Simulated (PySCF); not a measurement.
Species: C2H7NSi.
Numbering: `[CH3:1]/[N:2]=[CH:3]/[SiH3:4]` (hydrogens: H5, H6, H7 on C1; H8 on C3; H9, H10, H11 on Si4)

Computed, not measured: PySCF, TDDFT PBE0/def2-SVPD, vertical, gas phase, core orbitals frozen in the response. Isolated species at its PBE0-D3(BJ)/def2-SVP geometry, gas phase.

Computed singlets with f of 0.002 or more:

```csv
state,ν̃ (cm⁻¹),f
S1,35460,0.0022
S2,53330,0.067
S5,57900,0.157
S6,59170,0.331
```

Q: Give A, τ, |μ| and ∫σ dE for each state.

A: A / s⁻¹ = 0.6670 f (ν̃ / cm⁻¹)² and τ = 1/A in vacuum; |μ| follows from f = (2/3) ΔE |μ|² (atomic units, 1 au = 2.5417 D); ∫σ dE = 109.76 f Mb·eV.

```
state  A (s⁻¹)       τ  |μ| (D)  ∫σ dE (Mb·eV)
   S1  1.8×10⁶  550 ns     0.36           0.24
   S2  1.3×10⁸  7.9 ns     1.63            7.3
   S5  3.5×10⁸  2.9 ns     2.40             17
   S6  7.7×10⁸  1.3 ns     3.45             36
```

The rates are for emission to S0 at the absorption energy, with no other channel.

Q: By what factor does the largest A in the list exceed the smallest?

A: S6 has 430 times the rate of S1.

Q: What is the integrated cross-section of all computed states together?

A: Σf = 0.557 over S1 to S6, so 109.76 × Σf ≈ 61.1 Mb·eV.

Q: Suppose S1 emitted 0.3 eV lower with the same transition dipole. How would A change?

A: At fixed |μ|, A goes as the cube of the energy: (4.10/4.40)³ = 0.81, which makes τ about 680 ns.

Cost: about 40 s of CPU time on one thread (with the writing of density and orbital grids); the machine was shared, so the figure is rough.
